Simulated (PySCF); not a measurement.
Members of one series of related molecules.

All values: PBE0/pcSseg-1 (PySCF) at GFN2-xTB geometries, gas phase, one conformer each.

Task: Rank by the highest Hirshfeld charge on any atom, lowest value first.
A. `N([SiH3])[C@H]1[Si@H](Cl)CCC=C1`
B. `FC[C@@H]1C=CCC[Si@@H]1Cl`
C. `O(C=O)[C@@H]1C=CCC[Si@H]1Cl`

Result: C (+0.332 e), A (+0.361 e), B (+0.374 e).

Task: Rank by the lowest Hirshfeld charge on any atom, lowest value first.
A. `[SiH3]N[C@@H]1C=CCC[Si@H]1Cl`
B. `Cl[Si@@H]1CC=CCC1`
C. `O=CO[C@@H]1C=CCC[Si@H]1Cl`

Result: A (-0.239 e), C (-0.207 e), B (-0.165 e).

All values together:

| SMILES | change | formula | μ (D) | HOMO (eV) | LUMO (eV) | lowest IAO charge (e) | highest IAO charge (e) | lowest Hirshfeld charge (e) | highest Hirshfeld charge (e) |
| --- | --- | --- | --- | --- | --- | --- | --- | --- | --- |
| Cl[Si@@H]1CC=CCC1 | parent | C5H9ClSi | 1.77 | -7.24 | 0.40 | -0.567 (C) | +0.940 (Si) | -0.165 (C) | +0.370 (Si) |
| FC[C@@H]1C=CCC[Si@@H]1Cl | H on C replaced by CH2F | C6H10ClFSi | 2.18 | -7.33 | 0.29 | -0.547 (C) | +0.924 (Si) | -0.160 (C) | +0.374 (Si) |
| N#CC[C@@H]1C=CCC[Si@H]1Cl | H on C replaced by CH2CN | C7H10ClNSi | 3.18 | -7.54 | -0.05 | -0.549 (C) | +0.925 (Si) | -0.229 (N) | +0.366 (Si) |
| [SiH3]N[C@@H]1C=CCC[Si@H]1Cl | H on C replaced by NHSiH3 | C5H12ClNSi2 | 2.12 | -6.63 | 0.04 | -0.668 (N) | +0.926 (Si) | -0.239 (N) | +0.361 (Si) |
| O=CO[C@@H]1C=CCC[Si@H]1Cl | H on C replaced by OCHO | C6H9ClO2Si | 2.79 | -7.24 | -0.20 | -0.565 (C) | +0.932 (Si) | -0.207 (O) | +0.332 (Si) |
| CO[C@@H]1C=CCC[Si@@H]1Cl | H on C replaced by OCH3 | C6H11ClOSi | 2.70 | -6.96 | 0.18 | -0.553 (C) | +0.943 (Si) | -0.161 (C) | +0.361 (Si) |

Conformers: `[Cl:1][Si@@H:2]1[CH2:3][CH:4]=[CH:5][CH2:6][CH2:7]1` with Cl1–Si2–C3–C4 -147°, Si2–C3–C4–C5 4°, C4–C5–C6–C7 29°, C5–C6–C7–Si2 -53°; `[F:1][CH2:2][C@@H:3]1[CH:4]=[CH:5][CH2:6][CH2:7][Si@@H:8]1[Cl:9]` with F1–C2–C3–C4 -65°, C2–C3–C4–C5 -130°, C4–C5–C6–C7 -27°, C5–C6–C7–Si8 52°, C6–C7–Si8–Cl9 66°; `[N:1]#[C:2][CH2:3][C@@H:4]1[CH:5]=[CH:6][CH2:7][CH2:8][Si@H:9]1[Cl:10]` with C2–C3–C4–C5 59°, C3–C4–C5–C6 -133°, C5–C6–C7–C8 -27°, C6–C7–C8–Si9 53°, C7–C8–Si9–Cl10 -169°; `[SiH3:1][NH:2][C@@H:3]1[CH:4]=[CH:5][CH2:6][CH2:7][Si@H:8]1[Cl:9]` with Si1–N2–C3–C4 -88°, N2–C3–C4–C5 -115°, C4–C5–C6–C7 30°, C5–C6–C7–Si8 -53°, C6–C7–Si8–Cl9 -67°; `[O:1]=[CH:2][O:3][C@@H:4]1[CH:5]=[CH:6][CH2:7][CH2:8][Si@H:9]1[Cl:10]` with O1–C2–O3–C4 1°, C2–O3–C4–C5 125°, O3–C4–C5–C6 -155°, C5–C6–C7–C8 -14°, C6–C7–C8–Si9 48°, C7–C8–Si9–Cl10 -176°; `[CH3:1][O:2][C@@H:3]1[CH:4]=[CH:5][CH2:6][CH2:7][Si@@H:8]1[Cl:9]` with C1–O2–C3–C4 -76°, O2–C3–C4–C5 -170°, C4–C5–C6–C7 58°, C5–C6–C7–Si8 -54°, C6–C7–Si8–Cl9 127°.

Task: Give the shifts from the parent, `Cl[Si@@H]1CC=CCC1`.

Result: 
```csv
SMILES,change in μ (D),change in HOMO (eV),change in LUMO (eV)
FC[C@@H]1C=CCC[Si@@H]1Cl,+0.41,-0.09,-0.11
N#CC[C@@H]1C=CCC[Si@H]1Cl,+1.41,-0.30,-0.45
[SiH3]N[C@@H]1C=CCC[Si@H]1Cl,+0.35,+0.61,-0.36
O=CO[C@@H]1C=CCC[Si@H]1Cl,+1.02,0.00,-0.60
CO[C@@H]1C=CCC[Si@@H]1Cl,+0.93,+0.28,-0.22
```

Run times: 6 timed runs behind this (PBE0/pcSseg-1 NMR shielding; inputs of 16 to 21 atoms) took 28 s to 2.9 min of wall time each (median 2.2 min), on one thread of Arm Neoverse V1 or Intel Xeon at 2.5 GHz. The hosts were shared with other jobs, which can slow a run.
